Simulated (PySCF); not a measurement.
**Removing the step error of a finite difference**

System: CH$_{4}$AlClO$_{2}$ (SMILES C[O][Al]([OH])[Cl]), singlet, geometry from GFN2-xTB (such geometries of metal compounds can be far from the true shape). Level: PBE/6-31G, polarisability (PySCF). Sums are taken with unrounded values, so a last digit can differ.

Second differences of the energy in a field along z gave a polarisability along z of 53.926 bohr³ at step 0.005 and 54.327 bohr³ at step 0.02 (atomic units).

**Question.** Extrapolate to zero step.

**Answer.** The leading error of a symmetric difference goes as h², so A(h) = A0 + c h². Then c = (54.327 - (53.926))/(0.02² - 0.005²) = 1070 (atomic units) and A0 = 53.926 - c × 0.005² = 53.899 bohr³. The analytic value from the same program and level is 53.900 bohr³: the smaller step missed it by 0.026, the extrapolation by -0.001.
